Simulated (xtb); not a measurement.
CClF2NOSi, SMILES O=C=N[Si](F)(F)Cl. All values are semi-empirical tight-binding results from xtb (GFN2-xTB unless named), good for trends rather than for accurate numbers. Coordinates come from a GFN2-xTB optimisation. This is a generated structure with no PubChem entry under its InChIKey; it may be hypothetical. The values are those of a single conformer.

Optimised geometry:

```xyz
7

O      3.3844     0.4282     0.1198
C      2.2809     0.1118     0.1000
N      1.1573    -0.2841     0.0930
Si    -0.5371    -0.3261    -0.0023
F     -1.0342    -1.1380     1.2681
F     -0.8988    -1.2900    -1.2110
Cl    -1.4085     1.4300    -0.1583
```

Computed properties:
The point group as xtb finds it is Cs, the orbital gap comes out as 6.16 eV and the dipole moment is 1.22 D. The zero-point energy is 13.2 kcal/mol and the G − E(el) at 298.15 K (modified RRHO) comes out as -8.3 kcal/mol. The static polarisability (D4 model) is 71.9 bohr³ and the solvation energy, GFN2-xTB/ALPB(water) comes out as 1.7 kcal/mol. The solvation energy, GFN2-xTB/ALPB(acetone) comes out as -3.8 kcal/mol.

Computed atomic charges and the Wiberg bond orders between heavy atoms:
charges (e) O1 -0.22, C2 0.34, N3 -0.24, Si4 0.67, F5 -0.22, F6 -0.22, Cl7 -0.11. Bond orders O1–C2 1.96, O1–N3 0.35, C2–N3 1.96, N3–Si4 1.02, Si4–F5 1.11, Si4–F6 1.11, Si4–Cl7 1.19.
